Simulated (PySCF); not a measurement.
Precursor series Ta OH-CH3. All species are isolated molecules in the gas phase. One relaxed conformer stands for each flexible species; it need not be the lowest.

The numbers are results of PySCF 2.14.0 with PBE-D3(BJ)/def2-TZVP // TPSS-D3(BJ)/def2-SVP, not measurements. 

```json
[
 {"species": "0 of 5 OH replaced by CH3", "mean distance from the central atom to its bonded neighbours (Å)": "1.938", "coordination number": "5"},
 {"species": "2 of 5 OH replaced by CH3", "mean distance from the central atom to its bonded neighbours (Å)": "2.033", "coordination number": "5"},
 {"species": "3 of 5 OH replaced by CH3 ([Ta(OH)2(CH3)3])", "mean distance from the central atom to its bonded neighbours (Å)": "2.089", "coordination number": "5"},
 {"species": "4 of 5 OH replaced by CH3 ([Ta(OH)(CH3)4])", "mean distance from the central atom to its bonded neighbours (Å)": "2.143", "coordination number": "5"}
]
```
